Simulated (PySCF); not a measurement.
[Co(NCS)6]4- holds Co(II), d7, at total charge -4. The structure is a PBE0-D3(BJ)/def2-SVP, IEF-PCM water geometry optimised for multiplicity 4; coordination octahedral, point group C2, metal–donor distances 2.11–2.14 Å.

```
19

Co    0.000    0.000    0.000
N     0.002    2.112    0.001
C     0.021    3.288    0.012
S     0.049    4.924    0.027
N    -0.001   -2.111    0.003
C    -0.009   -3.288    0.014
S    -0.020   -4.923    0.030
N     0.001   -0.004    2.144
C     0.010   -0.037    3.319
S     0.021   -0.085    4.959
N     0.004   -0.001   -2.144
C     0.037   -0.010   -3.319
S     0.085   -0.021   -4.959
N     2.111    0.001   -0.003
C     3.288    0.009   -0.014
S     4.923    0.020   -0.030
N    -2.112   -0.002   -0.001
C    -3.288   -0.021   -0.012
S    -4.924   -0.049   -0.027
```

Method (PySCF 2.14, density fitting): CASSCF(7,5) with orbitals averaged over all microstates of the shell, strongly contracted NEVPT2 on the averaged canonical orbitals; basis x2c-TZVPall on the metal, x2c-SVPall elsewhere; spin-free X2C; IEF-PCM water; spin-orbit coupling by state interaction with the mean-field operator over all roots.

Q: What is the ground state?

A: 4B (from 4T1g) (S = 3/2, orbital degeneracy 1), with 4.9 electrons in the lower (t2g-type) set and 2.1 in the upper (eg-type) set, by NEVPT2; the next part of the same split term lies only 26 cm⁻¹ higher, which doesn't decide their order.

Q: Where do the spin-allowed transitions within the shell lie?

A: By NEVPT2, the lowest six: 4A (from 4T1g) at 26 cm⁻¹; 4B (from 4T1g) at 26 cm⁻¹; 4A (from 4T2g) at 8600 cm⁻¹ (1163 nm); 4B (from 4T2g) at 9088 cm⁻¹ (1100 nm); 4A (from 4T2g) at 9089 cm⁻¹ (1100 nm); 4B (from 4A2g) at 19068 cm⁻¹ (524 nm). The strongest, at 9089 cm⁻¹, has f = 1.7e-08.

Q: Which is the lowest state of another spin?

A: 2A (from 2Eg) at 9802 cm⁻¹ by NEVPT2; CASSCF alone puts it at 13790 cm⁻¹ above the same ground state.

Q: Give the fitted ligand-field and repulsion parameters.

A: At CASSCF level (the NEVPT2 levels don't fit a ligand-field model well): orbital energies 0, 3, 91, 7566, 8224 cm⁻¹; 10Dq = 7864 cm⁻¹ (difference of the means of the two sets); B = 1199 cm⁻¹; C = 4440 cm⁻¹; B over its free-ion value at the same level 0.958; rms of the fit 123 cm⁻¹; ζ = 517 cm⁻¹ (free ion 526).

Q: What are the magnetic parameters?

A: Degenerate or low-lying orbital states mix with the ground state, so no spin-only Hamiltonian applies. The lowest spin-orbit level is 2-fold, effective g = 4.05, 4.57, 4.57; the next lies at 337.2 cm⁻¹. μeff is 5.28 μB at 300 K and 3.92 μB at 10 K; the spin-only value is 3.88 μB.

4A (from 4T1g) (26 cm⁻¹), 4B (from 4T1g) (26 cm⁻¹) lie within 300 cm⁻¹ of 4B (from 4T1g) at NEVPT2 level, inside the method's error: they are parts of one split term, whose order is undecided, and g values and low-temperature moments can hang on it. NEVPT2 lifts 4A (from 4T2g) from 6733 to 8600 cm⁻¹; on the d shell alone it tends to overshoot states that fill the eg-type orbitals. Gaps between spin states lean to high spin in this active space.

The job took 2.6 min on one thread of Arm Neoverse V1 (shared host), with 324 basis functions and a peak of 1.1 GiB, launched as `OMP_NUM_THREADS=1 python lf_run.py task.json out`.
